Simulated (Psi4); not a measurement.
C4H12Cl2In2, singlet, at a GFN2-xTB geometry (such geometries of metal compounds can be far from the true shape) (all electrons, no relativity); HF/STO-3G (Psi4).

Here is a job for Psi4.
```
memory 2 GB

molecule mol {
0 1
In    1.890962   -0.004881    0.010054
In   -1.889913    0.004712   -0.009136
Cl    0.004101    1.691396   -0.004087
C     2.476775   -0.008245    2.152260
H     2.945778   -0.957346    2.402569
H     1.573168    0.123747    2.744838
H     3.169306    0.806158    2.352076
C     2.504888   -0.004358   -2.124240
H     3.151695   -0.855016   -2.326504
H     3.031311    0.919056   -2.355580
H     1.603127   -0.075733   -2.729942
Cl   -0.003799   -1.691978   -0.002805
C    -2.497765    0.012194    2.126949
H    -3.208675   -0.788534    2.317135
H    -2.950329    0.969968    2.374702
H    -1.603493   -0.139346    2.728977
C    -2.489530    0.002205   -2.147251
H    -3.014954   -0.921288   -2.380643
H    -1.584527    0.072960   -2.748125
H    -3.135159    0.852796   -2.353631
}

set {
  basis sto-3g
  reference rhf
  scf_type pk
  puream true
  d_convergence 1e-8
}

energy('scf')
print_variables()
```

Output, abridged:

```
   => Loading Basis Set <=

    Name: STO-3G
    Role: ORBITAL
    Keyword: BASIS

         ---------------------------------------------------------
                                   SCF
               by Justin Turney, Rob Parrish, Andy Simmonett
                          and Daniel G. A. Smith
                              RHF Reference
         ---------------------------------------------------------

  ==> Geometry <==

    Molecular point group: c1
    Full point group: C1

    Geometry (in Angstrom), charge = 0, multiplicity = 1:

       Center              X                  Y                   Z               Mass
    ------------   -----------------  -----------------  -----------------  -----------------
         IN           1.890849225436    -0.004851157377     0.010100779548   114.903878776000
         IN          -1.890025774564     0.004741842623    -0.009089220452   114.903878776000
         CL           0.003988225436     1.691425842623    -0.004040220452    34.968852682000
         C            2.476662225436    -0.008215157377     2.152306779548    12.000000000000
         H            2.945665225436    -0.957316157377     2.402615779548     1.007825032230
         H            1.573055225436     0.123776842623     2.744884779548     1.007825032230
         H            3.169193225436     0.806187842623     2.352122779548     1.007825032230
         C            2.504775225436    -0.004328157377    -2.124193220452    12.000000000000
         H            3.151582225436    -0.854986157377    -2.326457220452     1.007825032230
         H            3.031198225436     0.919085842623    -2.355533220452     1.007825032230
         H            1.603014225436    -0.075703157377    -2.729895220452     1.007825032230
         CL          -0.003911774564    -1.691948157377    -0.002758220452    34.968852682000
         C           -2.497877774564     0.012223842623     2.126995779548    12.000000000000
         H           -3.208787774564    -0.788504157377     2.317181779548     1.007825032230
         H           -2.950441774564     0.969997842623     2.374748779548     1.007825032230
         H           -1.603605774564    -0.139316157377     2.729023779548     1.007825032230
         C           -2.489642774564     0.002234842623    -2.147204220452    12.000000000000
         H           -3.015066774564    -0.921258157377    -2.380596220452     1.007825032230
         H           -1.584639774564     0.072989842623    -2.748078220452     1.007825032230
         H           -3.135271774564     0.852825842623    -2.353584220452     1.007825032230

  Running in c1 symmetry.

  Rotational constants: A =      0.03365  B =      0.01193  C =      0.01124 [cm^-1]
  Rotational constants: A =   1008.89510  B =    357.77968  C =    336.82604 [MHz]
  Nuclear repulsion = 1914.627104968019694

  Charge       = 0
  Multiplicity = 1
  Electrons    = 168
  Nalpha       = 84
  Nbeta        = 84

  ==> Algorithm <==

  SCF Algorithm Type is PK.
  DIIS enabled.
  MOM disabled.
  Fractional occupation disabled.
  Guess Type is SAD.
  Energy threshold   = 1.00e-06
  Density threshold  = 1.00e-08
  Integral threshold = 1.00e-12

  ==> Primary Basis <==

  Basis Set: STO-3G
    Blend: STO-3G
    Number of shells: 56
    Number of basis functions: 104
    Number of Cartesian functions: 108
    Spherical Harmonics?: true
    Max angular momentum: 2

  ==> Integral Setup <==

  Using in-core PK algorithm.
   Calculation information:
      Number of atoms:                  20
      Number of AO shells:              56
      Number of primitives:            168
      Number of atomic orbitals:       108
      Number of basis functions:       104

      Integral cutoff                 1.00e-12
      Number of threads:                 1

  Performing in-core PK
  Using 29817060 doubles for integral storage.
  We computed 723408 shell quartets total.
  Whereas there are 1274406 unique shell quartets.

  ==> DiskJK: Disk-Based J/K Matrices <==

    J tasked:                  Yes
    K tasked:                  Yes
    wK tasked:                  No
    Schwarz Cutoff:          1E-12

  Minimum eigenvalue in the overlap matrix is 2.3188089978E-01.
  Reciprocal condition number of the overlap matrix is 9.9269632019E-02.
    Using symmetric orthogonalization.

  ==> Pre-Iterations <==

  SCF Guess: Superposition of Atomic Densities via on-the-fly atomic UHF (no occupation information).

   -------------------------
    Irrep   Nso     Nmo
   -------------------------
     A        104     104
   -------------------------
    Total     104     104
   -------------------------

  ==> Iterations <==

                        Total Energy        Delta E     RMS |[F,P]|

   @RHF iter SAD: -12421.56661091791466   -1.24216e+04   0.00000e+00
   @RHF iter   1: -12431.26773023995338   -9.70112e+00   7.48810e-03 ADIIS/DIIS
   @RHF iter   2: -12431.81392710222281   -5.46197e-01   1.58629e-03 ADIIS/DIIS
   @RHF iter   3: -12431.83171411848343   -1.77870e-02   3.07917e-04 ADIIS/DIIS
   @RHF iter   4: -12431.83288031076700   -1.16619e-03   6.82837e-05 DIIS
   @RHF iter   5: -12431.83294081144231   -6.05007e-05   6.34152e-06 DIIS
   @RHF iter   6: -12431.83294151813607   -7.06694e-07   1.09179e-06 DIIS
   @RHF iter   7: -12431.83294154049872   -2.23627e-08   1.62139e-07 DIIS
   @RHF iter   8: -12431.83294154098985   -4.91127e-10   2.11943e-08 DIIS
   @RHF iter   9: -12431.83294154099349   -3.63798e-12   3.56525e-09 DIIS
  Energy and wave function converged.

  ==> Post-Iterations <==

    Orbital Energies [Eh]
    ---------------------

    Doubly Occupied:

[...]
    Virtual:

[...]
    Final Occupation by Irrep:
              A
    DOCC [    84 ]
    NA   [    84 ]
    NB   [    84 ]

  @RHF Final Energy: -12431.83294154099349

   => Energetics <=

    Nuclear Repulsion Energy =           1914.6271049680196938
    One-Electron Energy =              -21036.6934214393259026
    Two-Electron Energy =                6690.2333749303152217
    Total Energy =                     -12431.8329415409934882

Computation Completed

Properties will be evaluated at   0.000000,   0.000000,   0.000000 [a0]

Properties computed using the SCF density matrix

 Multipole Moments:

 ------------------------------------------------------------------------------------
     Multipole            Electronic (a.u.)      Nuclear  (a.u.)        Total (a.u.)
 ------------------------------------------------------------------------------------

 L = 1.  Multiply by 2.5417464519 to convert [e a0] to [Debye]
 Dipole X            :          0.0418825           -0.0358200            0.0060625
 Dipole Y            :         -0.0097315            0.0095177           -0.0002138
 Dipole Z            :         -0.0111592            0.0148475            0.0036883
 Magnitude           :                                                    0.0070995

 ------------------------------------------------------------------------------------

  Variable Map:
  ----------------------------------------------------------------------------
[...]
  Array Variable Map:
  ----------------------------------------------------------------------------
[...]
[...]
```
